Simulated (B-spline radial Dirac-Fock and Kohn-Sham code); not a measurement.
# Subshell cross sections of Bk⁵⁺, photon energy 411 eV

System: berkelium as Bk⁵⁺ in the configuration 1s2 2s2 2p6 3s2 3p6 3d10 4s2 4p6 4d10 4f14 5s2 5p6 5d10 5f6 6s2 6p6.

Calculated with a radial atomic solver, using the independent-particle Dirac-Slater model, thresholds from Dirac-Fock. The asymmetry parameter β is from the dipole term alone. Kinetic energies are from the vacuum level. Open shells are spread statistically over j, without multiplet splitting.

```csv
subshell,electrons,binding (eV),kinetic (eV),σ (kb),β
O2 (5p1/2),2,401.9,9.09,64.4,1.11
O3 (5p3/2),4,323.7,87.30,?,?
O4 (5d3/2),4,206.8,204.2,91.0,-0.87
O5 (5d5/2),6,194.9,216.1,166,-0.46
O6 (5f5/2),2.57,71.58,339.4,93.6,0.07
O7 (5f7/2),3.43,69.87,341.1,130,0.15
P1 (6s),2,123.6,287.4,16.6,0.90
P2 (6p1/2),2,96.64,314.4,11.7,0.00
P3 (6p3/2),4,81.02,330.0,43.9,0.23
```

Problem. What are σ and β for O3 (5p3/2)?

Solution. σ = 189 kb, the largest of all subshells and 23 % of the total, and β = -0.45.

Run: 9.1 s of CPU time on 1 thread of Neoverse-V1 (shared host), peak memory 0.44 GiB.
